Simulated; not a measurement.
Molecule: CH₂N, charge 0, multiplicity 2. 
Coordinates optimised at B3LYP-D3(BJ)/def2-TZVP:
```xyz
4

N      0.6782     0.2132     0.1933
C     -0.4611    -0.1449    -0.1314
H     -0.6437    -1.1146    -0.6137
H     -1.3376     0.4917     0.0492
```
Charge 0, spin multiplicity 2.

Wanted: vertical electron affinity (to the singlet state of charge -1; a negative value means that the extra electron is unbound and the number depends on the basis; each state is the SCF solution reached for its spin; the UHF <S^2> is 0.93 for the doublet (pure: 0.75)), in eV. Conventions: valence correlation only, UHF/UKS for unpaired electrons, spin-orbit terms neglected. No relativistic terms. Only the aug- sets hold the full diffuse shells that anions need, so the other rows hang on the basis. Basis-set limits of correlation are two-point, X^-3; Hartree-Fock from the larger set.

```json
[
 {"level": "HF/aug-cc-pVTZ", "program": "unnamed code", "vertical electron affinity (eV)": "-1.24"},
 {"level": "PBE0/def2-TZVPD", "program": "unnamed code", "vertical electron affinity (eV)": "0.16"},
 {"level": "wB97X-V/def2-TZVPD", "program": "unnamed code", "vertical electron affinity (eV)": "0.19"},
 {"level": "wB97X/def2-TZVPD", "program": "unnamed code", "vertical electron affinity (eV)": "0.20"},
 {"level": "MP2/def2-QZVPPD", "program": "unnamed code", "vertical electron affinity (eV)": "0.75"},
 {"level": "RI-MP2/aug-cc-pVTZ", "program": "unnamed code", "vertical electron affinity (eV)": "0.76"},
 {"level": "RI-MP2/def2-TZVPPD", "program": "unnamed code", "vertical electron affinity (eV)": "0.64"}
]
```

Q: Estimate the value at CCSD(T)/CBS(def2-TZVPPD,def2-QZVPPD) as computed with an electronic-structure code.

A: 0.33 eV
